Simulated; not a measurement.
Vertical ionisation energy (eV) of eight silicon and germanium compounds: PBE beside CAM-B3LYP, computed with an electronic-structure code for isolated molecules in the bases named; differences from unrounded values. The eight are the first of their class met in an unordered collection, after screening for sound electronic states; none was chosen by its value. Functionals give these values as differences of separate SCF runs (ΔSCF), EOM-CCSD as a root; each molecule has one DFT geometry for both levels.

```csv
molecule,basis,CAM-B3LYP,PBE,difference
"C3H5FSi, SMILES FC=C=C[SiH3]",def2-SVPD,9.53,9.26,-0.27
"N-silylprop-2-yn-1-amine (C₃H₇NSi), SMILES [SiH3]NCC#C",def2-SVPD,9.30,8.84,-0.46
"C₂H₆F₂Si, SMILES C([Si@@H](F)C)F",def2-TZVPD,11.06,10.36,-0.70
"C2H10N2Si2, SMILES C1[SiH2]C[Si@@H](N)N1",def2-SVPD,8.67,8.15,-0.52
"C2H9FOSi2, SMILES CO[Si@H](F)[SiH2]C",def2-SVPD,10.16,9.54,-0.62
"CH7NOSi, SMILES [Si@H](N)(C)O",def2-TZVPD,9.95,9.35,-0.60
"C3H5FOSi, SMILES FC[Si@H](C#C)O",def2-TZVPD,10.47,9.69,-0.78
"CH11NSi3, SMILES [SiH2](N[SiH2][SiH3])C",def2-SVPD,8.93,8.44,-0.50
```

PBE lies below CAM-B3LYP in 8 and above it in 0 of the eight; the mean signed difference is -0.56 and the largest -0.78 eV.
